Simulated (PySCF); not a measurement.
**Calculated NMR data**

Equivalent nuclei averaged, one conformer, gas phase, non-relativistic Hamiltonian. Geometry: GFN2-xTB; NMR shieldings at PBE0/pcSseg-1/GIAO; PySCF 2.14.

Shifts are taken against calculated references (same method and geometry level): ¹H, ¹³C against TMS. Splittings of carbon signals by F and P are missing where no couplings were computed. Where no couplings were computed, multiplicities follow the n + 1 count of equivalent neighbours, and m marks all less simple cases (inequivalent or close neighbours, rings, F or P nearby). Shifts are as computed. Against solution values, carbons near 30 ppm lie about +3 ppm off and those near 130 ppm about +5 ppm. Of 1309 compounds with measured shifts, 239 miss one by over three times the rms of a fit or turn the order of signals round; such compounds aren't used in these exercises. OH and NH positions are gas-phase values without hydrogen bonding to other molecules.

Compound 1 (C4HF5). ¹H NMR (500 MHz, computed): δ 7.04 (m, 1H). ¹³C{¹H} NMR (computed): δ 166.1 (C), 148.3 (C), 145.0 (CH), 131.9 (C). Structure: `InChI=1S/C4HF5/c5-1-2(6)3(7)4(8)9/h1H/b2-1-`.

Compound 2 (C3H9NO3Si). ¹H NMR (500 MHz, computed): δ 6.14 (m, 1H), 5.74 (m, 1H), 5.49 (m, 1H), 4.74 (d, 2H), 1.90 (br s, 2H), 0.34 (br s, 2H). ¹³C{¹H} NMR (computed): δ 145.0 (CH), 117.1 (CH2), 67.4 (CH2). Structure: `C=CCO[Si](N)(O)O`.

Of two timed runs behind this (PBE0/pcSseg-1 NMR shielding; inputs of 10 to 17 atoms), the shorter needed 28 s of wall time and the longer 39 s, on one thread of Arm Neoverse V2 or Intel Xeon at 2.7 GHz. The hosts were shared with other jobs.
